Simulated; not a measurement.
Results of a calculation; reference values are marked as such.
Q: Valence configurations of the dubnium ion Db2+ (all share [Rn]). Level of theory: scalar-relativistic Kohn-Sham, r2SCAN, spin-unpolarised, spherical densities, finite nucleus; meta-GGA in the generalised Kohn-Sham scheme; Fermi nuclear charge, rms radius 5.96 fm (estimated from 0.836 A^(1/3) + 0.57 fm) (a radial shooting solver on a logarithmic mesh with Libxc functionals). Order these by energy: 5f12 6d2 7s1 7p2; 5f12 6d4 7s1; 5f14 6d1 7s1 7p1; 5f13.5 6d2 7s1 7p0.5; 5f14 6d1 7s2; 5f14 6d2 7p1; 5f14 6d2 7s1; 5f13 6d3 7s1; 5f14 6d3; 5f13 6d2 7s1 7p1.

A: From the lowest, in eV above it: 5f14 6d1 7s2 0.000; 5f14 6d2 7s1 1.874; 5f14 6d3 3.836; 5f14 6d1 7s1 7p1 8.517; 5f14 6d2 7p1 9.853; 5f13.5 6d2 7s1 7p0.5 17.504; 5f13 6d3 7s1 27.134; 5f13 6d2 7s1 7p1 35.057; 5f12 6d4 7s1 56.622; 5f12 6d2 7s1 7p2 76.159. NIST lists [Rn] 5f14 6d2 7s1 as the ground configuration; this level of theory puts 5f14 6d1 7s2 lower, by 1.874 eV. The energies are those of spherical spin-averaged densities, not of single terms.

Cost: 10 timed runs behind this took 0.11 to 0.14 s of wall time each (median 0.13 s), on one thread (processor not recorded).
